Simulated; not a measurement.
`C=C[SiH2]BN` + `FB(F)C[SiH3]` → `NB[SiH2][SiH3]` + `C=CCB(F)F`  (redistribution)

Computed with an electronic-structure code on PBE0-D4/def2-TZVP structures; ΔE is electronic, products minus reactants. CCSD(T)/CBS adds triple-zeta CCSD(T) − MP2 to the extrapolated MP2 energy (def2 sets, frozen cores). Functionals use def2-TZVPP. One conformer a species, not always the lowest.

| level | ΔE (kJ/mol) | difference from CCSD(T)/CBS |
| --- | --- | --- |
| r2SCAN-D4 | 26.2 | -5.9 |
| PBE0-D4 | 20.2 | -11.9 |
| ωB97M-V | 35.0 | 2.9 |
| PBE | 17.1 | -15.0 |
| r2SCAN | 26.2 | -5.9 |
| HF/def2-TZVPP | 35.5 | 3.4 |
| SCS-MP2/def2-TZVPP | 38.1 | 6.0 |
| CCSD(T)/def2-TZVPP | 31.0 | -1.1 |
| MP2/def2-QZVPP | 39.2 | 7.1 |
| SCS-MP2/def2-QZVPP | 39.0 | 6.9 |
| CCSD(T)/CBS | 32.1 | 0 |

Largest T1 diagnostic among the species: 0.014.

CCSD(T)/CBS has its own doubt, a few kJ/mol and more with outer-core shells, so smaller differences from it don't rank the levels.

Wall times of runs on species here: CCSD(T)/def2-TZVPP single point (4 runs), 53 s to 2.3 min each. They ran on 4 threads of various AMD EPYC, Arm Neoverse and Intel Xeon processors. Shared hosts; development build.
